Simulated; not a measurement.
Consider the cleavage of the Si–Sb bond: `[SiH3][SbH][SiH3]` + `N=[C]1[CH2][GeH2]1` → `[SiH3]/N=[C]1/[CH2][GeH2]1` + `[SiH3][SbH2]`.

Gas-phase electronic energies from the program, PBE0-D4/def2-TZVP geometries. CBS: MP2 limit from def2 TZ/QZ plus the TZ coupled-cluster correction, frozen cores. DFT in def2-TZVPP. Elements past krypton have def2 core potentials. For Ge, Sb outer-core shells are correlated without core-valence functions, which leaves a few kJ/mol of doubt a bond. Scalar relativity is left out up to krypton. Each species was taken in one conformer, which may not be the lowest.

`[SiH3][SbH][SiH3]`:

Z-matrix (Å, degrees):
```
Si
Sb 1 2.570
H 1 1.487 2 109.6
H 1 1.486 2 112.5 3 121.5
H 1 1.487 2 108.1 3 -118.3
Si 2 2.570 1 90.1 3 -166.8
H 2 1.710 1 91.3 3 -75.5
H 6 1.487 2 108.1 1 -74.5
H 6 1.486 2 112.4 1 45.8
H 6 1.487 2 109.6 1 167.3
```

`N=[C]1[CH2][GeH2]1`:

Cartesian coordinates in Å:
```
N -0.244 0.966 1.775
C -0.042 0.385 0.685
C -0.757 -0.387 -0.374
Ge 1.188 -0.137 -0.707
H -1.233 0.895 2.044
H -1.115 -1.377 -0.096
H -1.463 0.169 -0.988
H 2.083 -1.360 -0.533
H 1.582 0.845 -1.805
```

`[SiH3]/N=[C]1/[CH2][GeH2]1`:

```xyz
12

Si    2.133    0.431    0.805
N     0.932   -0.779    0.443
C    -0.221   -0.515    0.056
C    -1.411   -1.237   -0.433
Ge   -1.541    0.735   -0.711
H     2.558    0.249    2.215
H     3.296    0.203   -0.088
H     1.601    1.810    0.602
H    -1.264   -1.979   -1.215
H    -2.081   -1.578    0.356
H    -1.353    1.258   -2.135
H    -2.648    1.404    0.103
```

`[SiH3][SbH2]`:

Z-matrix (Å, degrees):
```
Si
Sb 1 2.574
H 1 1.485 2 112.8
H 1 1.487 2 108.7 3 -121.0
H 1 1.487 2 108.6 3 121.0
H 2 1.708 1 90.9 3 -46.0
H 2 1.709 1 91.0 3 45.5
```

```tsv
level	ΔE (eV)
PBE-D4	-0.04
PBE0	-0.04
MP2/def2-QZVPP	-0.12
CCSD/CBS(def2)	-0.08
```

Task: What does CCSD(T)/CBS give? (Best estimate.)

Result: the program gave: -0.09 eV. The listed levels differ from it by 0.05, 0.05, -0.03, 0.01 eV.

Largest T1 diagnostic among the species: 0.014.

In def2-TZVPP, CCSD(T) changes the Hartree–Fock value by +0.09 eV (the triples alone add −0.00 eV) and MP2 changes it by +0.08 eV.

CCSD(T)/CBS has its own doubt, a few kJ/mol and more with outer-core shells, so smaller differences from it don't rank the levels.

Wall times of runs on species here (7 to 12 atoms): PBE-D4/def2-TZVPP single point (4 runs), 2.2 to 2.7 s each on 2 to 4 threads; PBE0-D4/def2-TZVPP single point (4 runs), 2.4 to 3.2 s each on 2 to 4 threads; CCSD(T)/def2-QZVPP single point, 6.5 s on one NVIDIA H100 GPU, with 2 threads; MP2/def2-QZVPP single point (3 runs), 20 to 26 s each on 2 to 4 threads; CCSD(T)/def2-TZVPP single point (4 runs), 30 s to 1.9 min each on 2 to 4 threads; PBE0-D4/def2-TZVP vibrational analysis (3 runs), 92 s to 2.4 min each on 2 to 4 threads. They ran on various AMD EPYC, Arm Neoverse and Intel Xeon processors (where recorded). Some hosts and some GPUs were shared, so the times are rough. The program was a development build.
